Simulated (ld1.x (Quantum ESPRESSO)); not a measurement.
**Pseudopotential generation for Pu (Z = 94): PAW, revPBE, scalar-relativistic.**

plutonium (Pu), PAW, made with ld1.x (Quantum ESPRESSO) 7.5 (revPBE, scalar-relativistic). Core [Xe] 4f14 5d10, reference 5f6 6s2 6p6 6d0 7s1 7p1. Waves: 6s (bound): rcut 2.10, rcutus 2.60 bohr; 7s (bound): rcut 2.10, rcutus 2.60 bohr; 6p (bound): rcut 2.30, rcutus 2.85 bohr; 7p (bound): rcut 2.30, rcutus 2.85 bohr; 6d (bound, empty): rcut 3.15, rcutus 3.40 bohr; 6d channel at 5.89 Ry: rcut 3.15, rcutus 3.40 bohr; 5f (bound): rcut 1.40, rcutus 1.75 bohr; 5f channel at 1.75 Ry: rcut 1.40, rcutus 1.75 bohr. Local part: all-electron potential smoothed inside 3.00 bohr (lloc = -2). Core correction: a·sin(br)/r model core, default radius (core density twice the valence density). Augmentation charge: GAUSS, radius 1.40 bohr.

All-electron outer shells of the reference configuration (revPBE, scalar-relativistic, ld1.x):

| shell | level (eV) | outermost node (bohr) | outermost maximum (bohr) |
| --- | --- | --- | --- |
| 5p | -224.44 | 0.39 | 0.67 |
| 5d | -107.44 | 0.41 | 0.76 |
| 6s | -50.55 | 0.75 | 1.29 |
| 6p | -23.93 | 0.85 | 1.56 |
| 7s | -4.71 | 1.69 | 3.43 |
| 5f | -3.45 | 0.42 | 0.99 |
| 6d | -2.38 | 1.03 | 2.38 |
| 7p | -1.64 | 2.17 | 5.05 |

Q: Estimate the cutoffs (Ry, on a coarse ladder) from which the occupation-weighted sum of valence levels, in a spherical-Bessel basis at the reference potential, stays within 10 and 1 mRy of its value at 400 Ry.

A: 45 Ry and 80 Ry.

Q: Does the potential have ghost states?

A: No extra level below or beside the all-electron valence levels (s, p, d, f tested).

Q: Is the overlap operator S = 1 + Σ q|β⟩⟨β| positive definite (Bessel basis up to 400 Ry)?

A: Yes: its lowest eigenvalue is 0.08 (p channel).

Q: Which valence shell sets the plane-wave cutoff?

A: 5f: its level needs 60 Ry to come within 1 mRy, against 15 Ry for 7s.

Its largest configuration-test error is +4.6 meV (5f6 6s2 6p6 6d0.5 7s1.5 7p0). Test run stopped at test 5 of 7 (negative rho).

Time and hardware: the calculation behind this took 3.5 s (wall time) on one thread (processor not recorded).
